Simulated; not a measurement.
Isoelectronic series with 51 electrons, each ion in its NIST ground configuration. All-electron calculation, scalar-relativistic Kohn-Sham, PBE, spin-polarised, spherical densities, point nucleus; open shells are filled with parallel spins first (spin-orbit coupling, left out, can overturn this in heavy ions). Program: a radial shooting solver on a logarithmic mesh with Libxc functionals. Total energies (hartree) and orbital eigenvalues (hartree) (* marks an orbital that is empty in some or all of the ions):

ion,configuration,E (hartree),4f down*,4f up,4d down,4d up,4p down
Yb19+,[Kr] 4d10 4f5,-13925.6069,-17.03828,-17.29795,-23.82959,-24.07702,-29.91863
Rn35+,[Kr] 4d10 4f5,-22892.7274,-51.48259,-51.88819,-62.28702,-62.63474,-72.77158
Pu43+,[Kr] 4d10 4f5,-28448.6034,-74.85086,-75.32710,-87.84244,-88.23783,-101.2231
No51+,[Kr] 4d10 4f5,-34845.7280,-102.2711,-102.8171,-117.6453,-118.0883,-134.5645

Estimate the row of Pt27+ ([Kr] 4d10 4f5).

Answer. E (hartree) -18075.3909; 4f down* -32.19080; 4f up -32.52441; 4d down -40.94843; 4d up -41.24753; 4p down -49.04029.

Timing: 5 timed runs behind this took 0.23 to 3.8 s of wall time each (median 0.25 s), on one thread of Intel Xeon Platinum 8375C. The hosts were shared, so the times are rough.
